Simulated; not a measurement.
```yaml
crystal:
  periodic: [false, false, false]
  atoms:
    - {symbol: O, position_ang: [-0.818073, 1.942953, 1.512244]}
    - {symbol: Ge, position_ang: [0.332644, 0.259940, 0.737791]}
    - {symbol: F, position_ang: [2.012397, 0.115898, 2.056420]}
    - {symbol: C, position_ang: [-0.082182, -1.282017, -0.977247]}
    - {symbol: O, position_ang: [0.796510, 0.263083, -1.454919]}
    - {symbol: H, position_ang: [-1.479604, 2.455085, 0.647593]}
    - {symbol: H, position_ang: [0.676082, -2.408666, -1.070176]}
    - {symbol: H, position_ang: [-1.322525, -1.417650, -1.521460]}
basis:
  gaussian: {orbitals: 6-31G}
magnetization: {spin_polarized: true, initial_magnetization: 1}
hamiltonian: {xc: {name: PBE-QIDH}}
```

```sh
$ dft run in.yaml --threads 4 --pin off --events-out ev --progress --plain --max-ram 10444MiB
```

Shortened log:

```
Error: a molecule whose nuclei and cores have a total charge of 66 cannot have a net charge of 0 together with 1 unpaired electrons
```

Question: What is wrong with this run?

Answer: The number of unpaired electrons doesn't fit the electron count. The input was rejected before any iteration.
